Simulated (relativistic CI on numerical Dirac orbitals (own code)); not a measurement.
One change at a time: Lv⁸⁰⁺

Base calculation: Dirac-Coulomb-Breit CI, separate exchange-only KLI orbitals for each configuration, a model potential for QED, unscaled Slater integrals.

Configurations in the expansion (outside the closed core [Ar] 3d10): 4s2.4p6, 4s2.4p5.4d, 4s2.4p5.4f, 4s.4p6.4d, 4s.4p6.4f, 4s2.4p5.5s, 4s2.4p5.5p, 4p6.4d.4f, 4s2.4p5.5d, 4s.4p6.5s, 4s2.4p5.5f, 4s2.4p5.5g, 4s.4p6.5p, 4s2.4p5.6s, 4s.4p6.5d, 4p6.4f.5s, 4s2.4p5.6p, 4s.4p6.5f, 4s2.4p5.6d, 4s.4p6.5g, 4s2.4p5.6f, 4p6.4d2, 4p5.4d3, 4p5.4d2.4f, 4p5.4d2.5s, 4p5.4d2.5p, 4p6.4f2, 4p5.4d.4f2, 4p5.4f3, 4p5.4f2.5s, 4p5.4f2.5p, 4p6.4d.5s, 4p5.4d.4f.5s, 4p5.4d.5s2, 4p5.4d.5s.5p. Double excitations out of closed p, d and f shells are left out; levels of such configurations are missing from the list, as are those of other unlisted configurations, and high levels can miss mixing partners. These lack a partner that the ground configuration has and come out too high: 4s2.4p5.5d, 4s2.4p5.5f, 4s2.4p5.5g, 4s2.4p5.6s, 4s2.4p5.6p.

The lowest level and the first level of each name with at least 55 % of one term (blank where a level has no safe partner in the second run):

```tsv
Level	Base (eV)	Shift (eV)
4s2.4p6 1S_0	0.00	0.00
4s2.4p5.4d 3P°_0	308.68	-0.80
4s2.4p5.4d 3P°_1	320.82	-0.79
4s2.4p5.4d 3F°_4	512.14	-0.52
4s2.4p5.4d 3D°_3	526.85	-0.78
4s2.4p5.4d 1P°_1	560.30	-0.74
4s2.4p5.4f 3D_1	877.89	-0.03
4s2.4p5.4f 3G_5	946.54	-0.72
4s2.4p5.4f 3F_4	959.55	-0.80
4s2.4p5.4f 1D_2	959.82	-0.60
4s2.4p5.4d 3F°_2	1472.76	-0.26
4s.4p6.4d 3D_1	1726.64	-1.29
4s.4p6.4d 3D_2	1733.98	-0.45
4s.4p6.4d 3D_3	1920.96	+1.33
```

At this charge energies of transitions that change n are usually good to better than 1 %, and those within a shell (Δn = 0) to a few per cent.

**Question.** One thing was changed in a second run, which moved the levels as shown. Which?
A. Breit term removed
B. QED terms removed
C. valence Slater integrals scaled by 0.9
D. configuration mixing switched off

**Answer.** D. Configuration mixing switched off. Without mixing, levels that were pushed by configurations of the same parity and J return to their single-configuration places.

LS names give the leading component of a level, which can be under half, so a name can repeat, a term be missing and a line seem to break the LS rules.

Timing: of two timed runs behind this, the shorter needed 5.8 s of wall time and the longer 5.9 s, on one thread of Intel Xeon Platinum 8488C (Sapphire Rapids). The hosts were shared with other jobs.
